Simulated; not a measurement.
```yaml
crystal:
  periodic: [false, false, false]
  atoms:
    - {symbol: Cr, position_ang: [0.000173, -0.000095, -0.000737]}
    - {symbol: N, position_ang: [-0.092537, -0.085720, 1.459171]}
    - {symbol: H, position_ang: [-0.503741, -0.495346, 1.437061]}
    - {symbol: H, position_ang: [-0.267022, 0.538773, 1.495968]}
    - {symbol: H, position_ang: [0.541308, -0.258432, 1.489910]}
    - {symbol: N, position_ang: [0.079563, 0.085086, -1.460686]}
    - {symbol: H, position_ang: [0.502030, 0.579303, -1.678385]}
    - {symbol: H, position_ang: [-0.464322, 0.297186, -1.492099]}
    - {symbol: H, position_ang: [0.232027, -0.462091, -1.745412]}
    - {symbol: O, position_ang: [1.166325, -0.025225, 0.075484]}
    - {symbol: C, position_ang: [1.935501, 0.568494, -0.008255]}
    - {symbol: C, position_ang: [2.533626, 0.404450, -0.015813]}
    - {symbol: C, position_ang: [1.418782, 1.608977, -0.085126]}
    - {symbol: C, position_ang: [0.615698, 1.641858, -0.002919]}
    - {symbol: C, position_ang: [0.488518, 2.942818, -0.000540]}
    - {symbol: O, position_ang: [0.010120, 1.165764, 0.071298]}
    - {symbol: H, position_ang: [3.420334, 0.873848, -0.078601]}
    - {symbol: H, position_ang: [2.681244, 0.017078, 0.635221]}
    - {symbol: H, position_ang: [2.653578, -0.085920, -0.602186]}
    - {symbol: H, position_ang: [1.888878, 2.142493, -0.156131]}
    - {symbol: H, position_ang: [0.956237, 2.905680, -0.058868]}
    - {symbol: H, position_ang: [0.114649, 3.122336, 0.562515]}
    - {symbol: H, position_ang: [-0.004443, 2.656958, -0.579731]}
    - {symbol: O, position_ang: [-1.165853, 0.029535, -0.076892]}
    - {symbol: C, position_ang: [-1.935166, -0.568053, 0.008832]}
    - {symbol: C, position_ang: [-2.955489, -0.345985, 0.015211]}
    - {symbol: C, position_ang: [-1.655114, -1.378571, 0.088194]}
    - {symbol: C, position_ang: [-0.718524, -1.915437, 0.003362]}
    - {symbol: C, position_ang: [-0.489383, -2.522489, 0.002183]}
    - {symbol: O, position_ang: [-0.008735, -1.166158, -0.072529]}
    - {symbol: H, position_ang: [-2.931067, -0.871517, 0.095830]}
    - {symbol: H, position_ang: [-2.650737, 0.087948, 0.588309]}
    - {symbol: H, position_ang: [-2.683622, -0.034477, -0.553287]}
    - {symbol: H, position_ang: [-1.888869, -1.835586, 0.138261]}
    - {symbol: H, position_ang: [-1.116215, -2.905241, 0.065851]}
    - {symbol: H, position_ang: [0.009171, -3.098709, 0.495202]}
    - {symbol: H, position_ang: [-0.104025, -2.678059, -0.657144]}
basis:
  gaussian: {orbitals: def2-SVPD, fitting: {mean_field: def2-universal-jkfit}, final_grid: {core_spheres: 5, valence_spheres: 4, degree: 11}}
total_charge: 1
magnetization: {spin_polarized: true, initial_magnetization: 3}
hamiltonian: {xc: {name: HF}}
scf: {omitted_lower_state_checks: [starts]}
output: {forces: true}
```

```sh
$ dft run in.yaml --threads 2 --pin off --events-out ev --progress --plain --max-ram 22528MiB --backend cuda --devices 0, --max-vram 18GiB
```

It prints (some lines left out):

```
Functional definition: HF
1836 factors; integrals over basis functions are off by at most 9.6e-2 eV
mean field evaluation 1: about -49435.5126 eV, gradient 1.4e2 eV
mean field evaluation 2: about -49119.0668 eV, gradient 3.3e2 eV
mean field evaluation 4: about -49502.4572 eV, gradient 2.1e1 eV
mean field evaluation 8: about -49504.7271 eV, gradient 9.3e-1 eV
mean field evaluation 16: about -49504.7630 eV, gradient 1.6e-1 eV
mean field -49505.02182494 eV, -1819.2759963576 hartree, gradient 6.9e-7 eV, S^2 3.783173; 0 other end points of the search recorded, 2 dependent functions left out
reference -49505.02182494 eV, -1819.2759963576 hartree; 76, 73 occupied and 448, 451 virtual orbitals, 1836 factors
Total energy: -49505.02182494 eV, -1819.2759963576 hartree
Atom 0 at     0.000173    -0.000095    -0.000737 Å, force    13.799309   -19.216103     2.033542 eV/Å
Atom 1 at    -0.092537    -0.085720     1.459171 Å, force    27.060464    23.467543    33.921880 eV/Å
Atom 2 at    -0.503741    -0.495346     1.437061 Å, force   -67.378624   -67.265204     0.249415 eV/Å
Atom 3 at    -0.267022     0.538773     1.495968 Å, force   -15.867063    55.817210     7.570888 eV/Å
Atom 4 at     0.541308    -0.258432     1.489910 Å, force    52.387907   -14.723861     6.758937 eV/Å
Atom 5 at     0.079563     0.085086    -1.460686 Å, force    44.886642    -4.058098    10.190111 eV/Å
Atom 6 at     0.502030     0.579303    -1.678385 Å, force    28.888435    32.676018   -15.938583 eV/Å
Atom 7 at    -0.464322     0.297186    -1.492099 Å, force   -86.996733    32.288945    -8.742079 eV/Å
Atom 8 at     0.232027    -0.462091    -1.745412 Å, force    14.976643   -56.843246   -30.479358 eV/Å
Atom 9 at     1.166325    -0.025225     0.075484 Å, force    62.994836   -33.727150    13.188105 eV/Å
Atom 10 at     1.935501     0.568494    -0.008255 Å, force  -387.149850   137.851290    -0.476922 eV/Å
Atom 11 at     2.533626     0.404450    -0.015813 Å, force   443.124762   -94.063278    -6.069990 eV/Å
Atom 12 at     1.418782     1.608977    -0.085126 Å, force   139.215014   -17.142343   -16.089532 eV/Å
Atom 13 at     0.615698     1.641858    -0.002919 Å, force   -10.337443   121.387246     2.332468 eV/Å
Atom 14 at     0.488518     2.942818    -0.000540 Å, force  -161.870602    22.846378     0.349090 eV/Å
Atom 15 at     0.010120     1.165764     0.071298 Å, force  -155.026213    -1.691987    23.356902 eV/Å
Atom 16 at     3.420334     0.873848    -0.078601 Å, force     3.453534     2.804072    -0.523132 eV/Å
Atom 17 at     2.681244     0.017078     0.635221 Å, force     8.927921   -16.059529    22.563483 eV/Å
Atom 18 at     2.653578    -0.085920    -0.602186 Å, force     6.800951   -18.998816   -20.147738 eV/Å
Atom 19 at     1.888878     2.142493    -0.156131 Å, force    29.424366    28.954856    -4.260085 eV/Å
Atom 20 at     0.956237     2.905680    -0.058868 Å, force   188.919797    -4.354997   -23.980372 eV/Å
Atom 21 at     0.114649     3.122336     0.562515 Å, force   -24.027934    13.172920    38.044910 eV/Å
Atom 22 at    -0.004443     2.656958    -0.579731 Å, force   -13.017958    -0.784444   -17.028292 eV/Å
Atom 23 at    -1.165853     0.029535    -0.076892 Å, force   -74.188828    43.639805   -13.439821 eV/Å
Atom 24 at    -1.935166    -0.568053     0.008832 Å, force   -26.116289    63.034744    -6.324890 eV/Å
Atom 25 at    -2.955489    -0.345985     0.015211 Å, force   -68.879182   108.782106    -1.849602 eV/Å
Atom 26 at    -1.655114    -1.378571     0.088194 Å, force    69.197989     8.495963     0.652399 eV/Å
Atom 27 at    -0.718524    -1.915437     0.003362 Å, force  -117.002441   330.103726    -0.144090 eV/Å
Atom 28 at    -0.489383    -2.522489     0.002183 Å, force   136.803614  -356.030785    19.806081 eV/Å
Atom 29 at    -0.008735    -1.166158    -0.072529 Å, force    19.275219   -69.763245   -13.896499 eV/Å
Atom 30 at    -2.931067    -0.871517     0.095830 Å, force    -9.591834  -127.696298    19.401481 eV/Å
Atom 31 at    -2.650737     0.087948     0.588309 Å, force     1.777488    17.823922    22.551584 eV/Å
Atom 32 at    -2.683622    -0.034477    -0.553287 Å, force     7.002846    22.048696   -39.712805 eV/Å
Atom 33 at    -1.888869    -1.835586     0.138261 Å, force   -73.357749  -123.690120    14.376524 eV/Å
Atom 34 at    -1.116215    -2.905241     0.065851 Å, force   -28.287564   -25.587854     2.132830 eV/Å
Atom 35 at     0.009171    -3.098709     0.495202 Å, force     5.525577    -6.590418     3.885976 eV/Å
Atom 36 at    -0.104025    -2.678059    -0.657144 Å, force    14.652994    -6.907665   -24.262812 eV/Å
Dipole moment:     0.157133    -0.223763     1.067438 e Å
Checks for a lower state left out: starts
```

In this input the geometry is squeezed to about two thirds of its size. The calculation finished and met its thresholds. The result belongs to that input, not to the species as meant.

Time and hardware: the run behind this (37 atoms in its input) took 13 s of wall time on one NVIDIA H100 GPU, with 2 threads of AMD EPYC 7R13. The host and GPU were shared, so the time is rough. The program was a development build.
